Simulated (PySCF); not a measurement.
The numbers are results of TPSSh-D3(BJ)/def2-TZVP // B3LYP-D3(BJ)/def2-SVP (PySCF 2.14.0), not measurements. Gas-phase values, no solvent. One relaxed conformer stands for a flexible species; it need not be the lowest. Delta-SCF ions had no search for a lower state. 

Reference species (SMILES): `Bc1cc2ccc(F)ccc-2c1` (neutral, multiplicity 1).

| Item | Result |
|---|---|
| LUMO | -3.17 eV |
| vertical ionisation energy (Delta-SCF) | 7.55 eV |
| HOMO–LUMO gap | 2.42 eV |

Changed species: `c1cccc2c(B)c(cc-2c1)F`.

Problem. What does the change do to the LUMO, vertical ionisation energy (Delta-SCF) and HOMO–LUMO gap?

Solution. the LUMO increases by 0.41 eV, to -2.76 eV; the vertical ionisation energy (Delta-SCF) goes up by 0.31 eV, to 7.86 eV; the HOMO–LUMO gap goes up by 0.74 eV, to 3.16 eV.
